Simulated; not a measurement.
All-electron atom: Se XXV in [Ne] (the NIST ground configuration).

Calculated with a radial shooting solver on a logarithmic mesh with Libxc functionals: non-relativistic Kohn-Sham, PBE, spin-polarised, spherical densities, point nucleus.

Energy parts (eV):
total: -55221.050
kinetic: 55209.588
electron-nucleus: -117688.230
Hartree: 8729.975
exchange-correlation: -1472.383

Orbitals (lengths in bohr, moments of r in powers of bohr; r(90%) holds 90 % of the orbital's charge):
1s: occ. 2; eigenvalue (eV) -13423.29; <r^4> 0.00001860; r(90%) 0.0800; <r> 0.04496
2s: occ. 2; eigenvalue (eV) -2619.401; <r^4> 0.003420; r(90%) 0.301; <r> 0.1960
2p: occ. 6; eigenvalue (eV) -2472.981; <r^4> 0.002330; r(90%) 0.274; <r> 0.1688

The highest occupied level is 2p at -2473.0 eV. The density falls to 0.001 e/bohr^3 at r = 0.68 bohr.

The calculation behind this took 0.14 s (wall time) on one thread (processor not recorded).
